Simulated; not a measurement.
Results of a calculation; reference values are marked as such.
Ionisation ladder of plutonium, from Pu I to Pu XXII. Each ion is in the ground configuration listed by NIST, and IE = E(next ion) - E(this ion). Code: a radial shooting solver on a logarithmic mesh with Libxc functionals. Model: scalar-relativistic Kohn-Sham, PBE, spin-unpolarised, spherical densities, point nucleus.

species        configuration  E (hartree)  IE, Delta-SCF (eV)  -e(HOMO) (eV)  HOMO  <r> HOMO (bohr)  IE, NIST (eV)       kind  error (eV)
Pu I            [Rn] 5f6 7s2  -29571.0508               6.327          1.972    5f             1.44          6.026       exp.      +0.302
Pu II           [Rn] 5f6 7s1  -29570.8183              11.720          8.111    5f             1.41           11.5  semi-emp.      +0.220
Pu III              [Rn] 5f6  -29570.3876              21.663         15.214    5f             1.38           21.1  semi-emp.      +0.563
Pu IV               [Rn] 5f5  -29569.5915              35.652         28.343    5f             1.29           35.0  semi-emp.      +0.652
Pu V                [Rn] 5f4  -29568.2813              51.088         43.104    5f             1.23             49     theory      +2.088
Pu VI               [Rn] 5f3  -29566.4039              81.479         59.171    5f             1.17             80     theory      +1.479
Pu VII          [Hg] 5f3 6p5  -29563.4096              95.115         73.866    5f             1.15             95     theory      +0.115
Pu VIII         [Hg] 5f3 6p4  -29559.9142              109.11         89.085    5f             1.13            109     theory        +0.1
Pu IX           [Hg] 5f3 6p3  -29555.9043              123.45         104.79    5f             1.11            124     theory        -0.6
Pu X            [Hg] 5f3 6p2  -29551.3677              130.79         120.95    5f             1.09            139     theory        -8.2
Pu XI           [Hg] 5f2 6p2  -29546.5611              150.98         140.73    5f             1.06            159     theory        -8.0
Pu XII          [Hg] 5f1 6p2  -29541.0127              171.96         161.32    5f             1.03            179     theory        -7.0
Pu XIII             [Hg] 6p2  -29534.6934              190.35         182.51    6p             1.41            200     theory        -9.7
Pu XIV              [Hg] 6p1  -29527.6983              206.42         198.47    6p             1.39            219     theory       -12.6
Pu XV                   [Hg]  -29520.1125              263.61         254.51    6s             1.22            258     theory        +5.6
Pu XVI    [Xe] 4f14 5d10 6s1  -29510.4250              282.28         273.05    6s             1.20            278     theory        +4.3
Pu XVII       [Xe] 4f14 5d10  -29500.0515              394.75         381.11    5d            0.795            389     theory        +5.7
Pu XVIII       [Xe] 4f14 5d9  -29485.5448              422.83         408.99    5d            0.786            416     theory        +6.8
Pu XIX         [Xe] 4f14 5d8  -29470.0059              451.35         437.31    5d            0.778            444     theory        +7.4
Pu XX          [Xe] 4f14 5d7  -29453.4189              480.30         466.06    5d            0.770            474     theory        +6.3
Pu XXI         [Xe] 4f14 5d6  -29435.7683              509.65         495.23    5d            0.762            503     theory        +6.7
Pu XXII        [Xe] 4f14 5d5  -29417.0390              539.40         524.80    5d            0.754            532     theory        +7.4

Reference values: NIST Atomic Spectra Database (exp. = measured, semi-emp. = semi-empirical, theory = theoretical value adopted there). The ionisation energy per charge of the ion left behind rises most, in proportion, at Pu VI ([Rn] 5f3), from 10.218 to 13.580 eV. Against the entries that are not theoretical the mean signed error is +2.9 % and the largest +5.0 %. Spin polarisation and multiplet splitting are left out, so open shells lie too high by an amount that depends on their filling. Spin-orbit splitting is averaged out at the scalar-relativistic level.

Beside tabulated values, note that spin-unpolarised runs miss the spin-polarisation part of the exchange energy of open shells, and scalar-relativistic runs lack spin-orbit coupling.

Run times: 23 timed runs behind this took 0.21 to 0.28 s of wall time each (median 0.24 s), on one thread (processor not recorded).
